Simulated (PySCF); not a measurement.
A small calculation by hand: dipole moment from atomic charges

CHF, SMILES [CH]F (connectivity only; charge and spin as stated), neutral, multiplicity 1. Atoms are numbered in the order given.

```xyz
3

C     -0.1883    -0.7007     0.0000
F      0.0307     0.5914     0.0000
H      0.8536    -1.1187     0.0000
```

Geometry: B3LYP-D3(BJ)/def2-TZVPD. The isomer is the one that the SMILES or the coordinates give; other isomers of the formula were not compared.

Charges (e) from r2SCAN/def2-TZVPD in PySCF:

```csv
atom,ESP fit,IAO
C1,-0.320,0.036
F2,0.083,-0.162
H3,0.237,0.126
```

The dipole moment of the full density is (1.50, 0.07, 0.00) D, 1.50 D in size.

Question: What dipole moment does each set of point charges give, and which comes closer to that of the density, in size and as a vector?

Answer: 
μ = Σ q r, and 1 e Å = 4.8032 D.
ESP fit: Σ q r = (0.265, 0.008, 0.000) e Å, |μ| = 1.27 D.
IAO: Σ q r = (0.096, -0.262, 0.000) e Å, |μ| = 1.34 D.
IAO comes closer in size, but only by chance: its dipole points mostly along −y, while that of the density lies almost along +x. As a vector, the ESP fit is much closer. Point charges leave out the atoms' own dipoles (lone pairs, polarised bonds); fits to the potential absorb much of them, partitions of the density don't.
